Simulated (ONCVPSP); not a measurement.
## Pseudopotential generation for Th (Z = 90): ONCV, revPBE, scalar-relativistic.

* Element: Th (Z = 90)
* Generator: ONCVPSP 4.0.1
* Type: optimised norm-conserving Vanderbilt (ONCV)
* Functional: revPBE
* Relativity: scalar-relativistic
* Frozen core: [Xe] 4f14 5d10
* Valence charge: 12
* Reference configuration: 6s2 6p6 6d2 7s1.75 7p0.25
* Partial waves: 6s+7s: rc 2.85 bohr, ncon 4, nbas 9, qcut 3.3 1/bohr, 2 projectors; 6p+7p: rc 3.20 bohr, ncon 3, nbas 6, qcut 5.1 1/bohr, 2 projectors; 6d: rc 4.00 bohr, ncon 4, nbas 8, qcut 3.4 1/bohr, 1 projector; f scattering state at 0.11 Ha: rc 4.35 bohr, ncon 4, nbas 9, qcut 2.9 1/bohr, 2 projectors, debl 3.2 Ha
* Local potential: polynomial inside 2.85 bohr (lpopt 5, dvloc0 4 Ha)
* Core correction: Teter function, fcfact 2.75, rcfact 1.25

In the f channel the program set the typed energies aside and used -0.151, 3.049 Ha.

All-electron outer shells of the reference configuration (revPBE, scalar-relativistic, ld1.x):

| shell | level (eV) | outermost node (bohr) | outermost maximum (bohr) |
| --- | --- | --- | --- |
| 5d | -91.22 | 0.44 | 0.83 |
| 6s | -46.19 | 0.81 | 1.42 |
| 6p | -23.64 | 0.93 | 1.67 |
| 7s | -4.58 | 1.82 | 3.53 |
| 6d | -3.32 | 1.12 | 2.40 |
| 7p | -1.38 | 2.27 | 4.83 |

Task: Estimate the cutoffs (Ha) at which the residual kinetic energy of the hardest occupied pseudo-wave falls to 1 and 0.1 mHa per electron.

Result: 4.4 Ha and 9.7 Ha. The cutoffs count occupied waves only; projector 2 of the f channel, the hardest unoccupied one, needs 17 Ha at the loose tolerance.

Task: Does the potential have ghost states?

Result: Ghosts flagged at negative energy: f at -211.6 eV (a further GHOST(-) flag falls on a real empty level of the atom); GHOST(+) flagged for f at 90.0 eV. A true bound ghost makes a file unfit for plane-wave use.

Task: Tests: 6s2 6p6 6d2 7s2 7p0; 6s2 6p6 6d2 7s1 7p0; 6s2 6p6 6d2 7s0 7p0; 6s2 6p5 6d2 7s2 7p0. Which has the largest error in its energy relative to the reference configuration, and how large is it?

Result: 6s2 6p5 6d2 7s2 7p0, with -107 meV (all-electron minus pseudo) on +26.79 eV.

The ONCVPSP run behind this took 7.3 s (wall time) on one thread (processor not recorded).
